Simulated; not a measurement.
Reactions of C$_{7}$H$_{12}$O$_{3}$ (`COC(=O)CC(=O)C(C)C`).

Computed with an electronic-structure code on PBE0-D4/def2-TZVP structures; ΔE is electronic, products minus reactants. CBS: MP2 limit from def2 TZ/QZ plus the TZ coupled-cluster correction, frozen cores. This one scheme is used for every species. Elements past krypton have def2 core potentials. For Hf outer-core shells are correlated without core-valence functions, which leaves a few kJ/mol of doubt a bond. Each species was taken in one conformer, which may not be the lowest.

| reaction | CCSD(T)/CBS(def2) (eV) |
| --- | --- |
| `COC(=O)CC(=O)C(C)C` + H₂ → `COC(C)=O` + `CC(C)C=O` | ? |
| `COC(=O)CC(=O)C(C)C` → `CO/C(O)=C\C(=O)C(C)C` | 0.94 |
| `COC(=O)CC(=O)C(C)C` + CH₃OH → `COC(=O)CCO` + `CC(C)C=O` | ? |
| `COC(=O)CC(=O)C(C)C` + H₂ → `CC(=O)C(C)C` + `COC=O` | -0.37 |
| `COC(=O)CC(=O)C(C)C` + CH₃OH → `COC(=O)OC` + `CC(=O)C(C)C` | -0.28 |
| `COC(=O)CC(=O)C(C)C` + H₂ → `COC(=O)CC=O` + `CCC` | -0.24 |
| `COC(=O)CC(=O)C(C)C` + `CC=O` → `CC(=O)CC(=O)C(C)C` + `COC=O` | -0.08 |
| `COC(=O)CC(=O)C(C)C` + `[NH2][Hf]([Cl])([Cl])[Cl]` → `CC(C)[NH][Hf]([Cl])([Cl])[Cl]` + `COC(=O)CC=O` | 0.45 |
| `COC(=O)CC(=O)C(C)C` + `CC(C)CO` → `CC(C)COC(=O)C(C)C` + `COC(C)=O` | -0.66 |
| `COC(=O)CC(=O)C(C)C` + `OCC1CO1` → `CC(C)OCC1CO1` + `COC(=O)CC=O` | ? |

Q: Fill in the missing values. (Estimate.)

A: the program gave: `COC(=O)CC(=O)C(C)C` + H₂ → `COC(C)=O` + `CC(C)C=O`: -0.42 eV; `COC(=O)CC(=O)C(C)C` + CH₃OH → `COC(=O)CCO` + `CC(C)C=O`: -0.04 eV; `COC(=O)CC(=O)C(C)C` + `OCC1CO1` → `CC(C)OCC1CO1` + `COC(=O)CC=O`: +0.63 eV.

Largest T1 diagnostic: 0.015, for `COC(=O)CC=O`.

Wall-clock times of runs on species here (2 to 26 atoms): PBE0-D4/def2-TZVP relaxation (20 runs), 0.15 to 74 s each on 2 to 5 threads, plus one NVIDIA H100 GPU for 8 of the runs; PBE0-D4/def2-TZVP vibrational analysis (12 runs), 0.15 s to 5.3 min each on 2 to 5 threads, plus one NVIDIA H100 GPU for one of the runs. They ran on various AMD EPYC, Arm Neoverse and Intel Xeon processors (where recorded). Some hosts and some GPUs were shared, so the times are rough. The program was a development build.
